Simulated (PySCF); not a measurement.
Trends in electronic spectra. Level of theory: PySCF, TDDFT B3LYP/def2-SVPD, vertical, gas phase, core orbitals frozen in the response. Geometries: GFN2-xTB; one conformer of each isolated species. Triplets are in the Tamm–Dancoff approximation.

**Question.** Rank by computed lowest singlet excitation energy, highest first.
A. `C#CC1=NC=CP=C1C`
B. `[C-]#[N+]CCC`
C. `n1[nH]nc(c1C)SC`
D. `CS[C@](F)([SiH3])[SiH2][SiH3]`
E. `Cc1cc(C#N)ccp1`
F. `CSC1=CN(C)N=N1`
G. `O=CC(=O)[SiH2][SiH2]P`
H. `C=CP(C)(C)=N`

**Answer.** B (7.65 eV), C (5.15 eV), D (5.01 eV), F (4.83 eV), E (4.43 eV), H (4.19 eV), A (3.83 eV), G (2.09 eV).

```csv
SMILES,S1 (eV),T1 (eV),LUMO (eV),α (au),HOMO (eV),S1 mainly
[C-]#[N+]CCC,7.65,5.82,0.09,53.8,-8.28,H→L (98%)
CSc1n[nH]nc1C,5.15,4.08,-0.35,88.8,-6.08,H→L+1 (95%)
CS[C@](F)([SiH3])[SiH2][SiH3],5.01,4.75,-0.58,132.6,-6.53,H→L (85%)
CSc1cn(C)nn1,4.83,3.85,-0.47,90.8,-5.89,H→L (97%)
Cc1cc(C#N)ccp1,4.43,2.92,-2.59,113.2,-7.29,H-1→L (42%)
C=CP(C)(C)=N,4.19,3.79,-0.89,83.8,-5.99,H→L (98%)
C#Cc1nccpc1C,3.83,3.26,-2.32,114.4,-7.18,H-1→L (98%)
O=CC(=O)[SiH2][SiH2]P,2.09,1.53,-3.38,123.4,-6.60,H→L (81%)
```

H and L stand for HOMO and LUMO.

Mean S1 by what the SMILES shows (count): a double or triple bond but no aromatic ring 4.65 eV (3); an aromatic ring 4.56 eV (4).

Timing: 8 timed runs behind this (TDDFT B3LYP/def2-SVPD; inputs of 12 to 18 atoms) took 23 to 91 s of wall time each (median 42 s), on one thread of various Arm Neoverse and Intel Xeon processors (where recorded). Some hosts were shared with other jobs.
